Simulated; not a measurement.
Isolated molecules relaxed with PBE0-D4/def2-TZVP; ΔE leaves out vibrations. CCSD(T)/CBS adds triple-zeta CCSD(T) − MP2 to the extrapolated MP2 energy (def2 sets, frozen cores). For Ge outer-core shells are correlated without core-valence functions, which leaves a few kJ/mol of doubt a bond. Scalar relativity is left out up to krypton. One conformer a species, not always the lowest.

Consider the redistribution: `C[SiH](Cl)C#CO` + `B[NH][GeH3]` → `BN[SiH](C)Cl` + `OC#[C][GeH3]`.

`C[SiH](Cl)C#CO`:

Cartesian coordinates in Å:
```
C -0.050 -1.278 1.495
Si -0.858 0.075 0.517
Cl -2.609 -0.652 -0.304
C 0.224 0.656 -0.802
C 0.948 1.039 -1.691
O 1.767 1.391 -2.629
H 0.206 -2.116 0.845
H -0.719 -1.636 2.280
H 0.868 -0.906 1.959
H -1.252 1.217 1.375
H 1.475 2.211 -3.046
```

`B[NH][GeH3]`:

Z-matrix (Å, degrees):
```
Ge
N 1 1.854
H 1 1.538 2 109.1
H 1 1.530 2 106.5 3 -120.4
H 1 1.538 2 109.1 3 119.1
B 2 1.392 1 126.2 3 120.5
H 2 1.010 1 115.9 3 -59.5
H 6 1.199 2 119.6 1 180.0
H 6 1.199 2 119.2 1 -0.0
```

`BN[SiH](C)Cl`:

```xyz
12

B    -0.790   -0.039   -1.782
N    -0.323    0.928   -0.884
Si    0.361    0.681    0.693
C     0.558   -1.113    1.083
Cl   -0.878    1.556    2.093
H    -0.730   -1.197   -1.483
H    -1.238    0.304   -2.838
H    -0.402    1.892   -1.179
H     1.636    1.432    0.784
H    -0.404   -1.628    1.065
H     0.988   -1.219    2.082
H     1.224   -1.597    0.365
```

`OC#[C][GeH3]`:

```xyz
8

O     0.838   -1.523   -2.217
C     0.453   -0.818   -1.196
C     0.126   -0.106   -0.278
Ge   -0.391    1.001    1.158
H     0.570   -2.444   -2.109
H    -1.007    0.129    2.261
H     0.839    1.736    1.708
H    -1.428    2.025    0.673
```

| species | CCSD(T)/CBS(def2) energy (Eh) |
| --- | --- |
| `C[SiH](Cl)C#CO` | -941.19752 |
| `B[NH][GeH3]` | -2159.24687 |
| `BN[SiH](C)Cl` | -870.74990 |
| `OC#[C][GeH3]` | -2229.70457 |

**Question.** Work out ΔE.

**Answer.** ΔE = (-870.74990) + (-2229.70457) − (-941.19752) − (-2159.24687) = -0.01008 Eh = -26.5 kJ/mol.

Largest T1 diagnostic among the species: 0.013.

From PBE to PBE0 (25 % exact exchange), in def2-TZVPP and without D4, ΔE moves by −4.0 kJ/mol.

Wall-clock times of runs on species here (8 to 12 atoms): PBE0-D4/def2-TZVPP single point (4 runs), 3.2 to 4 s each on 2 to 4 threads; PBE0-D4/def2-TZVP relaxation (4 runs), 25 to 63 s each on 2 to 4 threads; PBE0-D4/def2-TZVP vibrational analysis (2 runs), 1.7 to 2.1 min each on 2 threads; CCSD(T)/def2-TZVPP single point (4 runs), 68 s to 4.3 min each on 2 to 4 threads. They ran on Arm Neoverse V1 or Arm Neoverse V2 (where recorded). Some hosts were shared, and the program was a development build.
